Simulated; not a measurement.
`C[O][Zn][CH3]` + silanol → `C[O][Zn][OH]` + `C[SiH3]`  (redistribution)

Calculated with an electronic-structure code (gas phase, PBE0-D4/def2-TZVP geometries, no zero-point term in ΔE). CCSD(T)/CBS adds triple-zeta CCSD(T) − MP2 to the extrapolated MP2 energy (def2 sets, frozen cores). This one scheme is used for every species. Functionals use def2-TZVPP. Scalar relativity is left out up to krypton. Each species was taken in one conformer, which may not be the lowest.

Task: Is it downhill or uphill in electronic energy at CCSD(T)/CBS, and by how much? (Estimate.)

Result: Computed: Uphill: ΔE = +10.3 kcal/mol.

Task: What do these levels give: LDA (SPW92), CAM-B3LYP-D4, BLYP, r2SCANh, CCSD(T)/def2-TZVPP, MP2/CBS(def2)? (Best estimate.)

Result: The calculation gave: LDA (SPW92) 11.1, CAM-B3LYP-D4 11.5, BLYP 10.8, r2SCANh 11.0, CCSD(T)/def2-TZVPP 10.7, MP2/CBS(def2) 11.1 kcal/mol.

Largest T1 diagnostic among the species: 0.017.

From BLYP to BHLYP (50 % exact exchange), in def2-TZVPP and without D4, ΔE moves by +1.3 kcal/mol. Leaving LDA and LC-ωPBE aside and taking each functional with its dispersion term where it has one, the values, not all of them listed here, spread over 2.7 kcal/mol, from revPBE-D4 to BHLYP-D4. LDA lies +1.1 kcal/mol from PBE without D4.

Wall-clock times of runs on species here: PBE0-D4/def2-TZVP vibrational analysis (4 runs), 18 to 92 s each. They ran on 2 to 4 threads of various AMD EPYC and Arm Neoverse processors (where recorded), plus one NVIDIA H100 GPU for one of the runs. Some shared hosts and GPUs; development build.
